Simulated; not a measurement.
The gradient vanishes at this geometry of Si(OH)4.

```xyz
9

Si     0.0000     0.0000     0.0000
O      1.1198     0.3550     1.1598
H      1.1983    -0.3065     1.8637
O      0.3550     1.1198    -1.1598
H     -0.3065     1.1984    -1.8637
O     -1.5575     0.0827     0.5408
H     -1.7638     0.8718     1.0642
O      0.0827    -1.5575    -0.5408
H      0.8718    -1.7638    -1.0643
```
Charge 0, spin multiplicity 1.

Question: A frequency calculation with PBE/def2-TZVP, restricted follows. What does it show?

Answer: Minimum. Modes (cm⁻¹): 63, 192, 279, 314, 315, 353, 354, 354, 365, 734, 786, 786 (the lowest ones). Another start of this set ends 1.83 kcal/mol lower at this level (tetrahedral; that end against this one: another conformation or arrangement; S4).
